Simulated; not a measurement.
Md IV, configuration [Rn] 5f11 6d1 (not the ground configuration). All-electron calculation, non-relativistic Kohn-Sham, r2SCAN, spin-unpolarised, spherical densities, point nucleus; meta-GGA in the generalised Kohn-Sham scheme; relativity is left out, which matters for an element this heavy. Program: a radial shooting solver on a logarithmic mesh with Libxc functionals. Some entries of the table are withheld. Estimate them.

| orbital | occ. | eigenvalue (hartree) | <r> (bohr) |
|---|---|---|---|
| 1s | 2 | -4486.720 | 0.01496 |
| 2s | 2 | (1) | 0.06240 |
| 2p | 6 | -771.6465 | 0.05257 |
| 3s | 2 | -207.8535 | 0.1542 |
| 3p | 6 | -196.0856 | 0.1459 |
| 3d | 10 | -174.1202 | 0.1260 |
| 4s | 2 | -56.05909 | 0.3230 |
| 4p | 6 | (2) | 0.3211 |
| 4d | 10 | (3) | 0.3143 |
| 4f | 14 | -25.14787 | 0.2954 |
| 5s | 2 | -13.32336 | 0.6514 |
| 5p | 6 | (4) | 0.6731 |
| 5d | 10 | (5) | 0.7299 |
| 6s | 2 | -2.64066 | 1.448 |
| 6p | 6 | -1.96457 | (6) |
| 5f | 11 | -1.86345 | 0.9405 |
| 6d | 1 | -0.96485 | 2.120 |

Answer. 
(1) 2s eigenvalue (hartree): -795.2692
(2) 4p eigenvalue (hartree): -50.41580
(3) 4d eigenvalue (hartree): -39.86316
(4) 5p eigenvalue (hartree): -10.99181
(5) 5d eigenvalue (hartree): -6.83788
(6) 6p <r> (bohr): 1.598

Run time: the run behind this took 0.13 s (wall time) on one thread (processor not recorded).
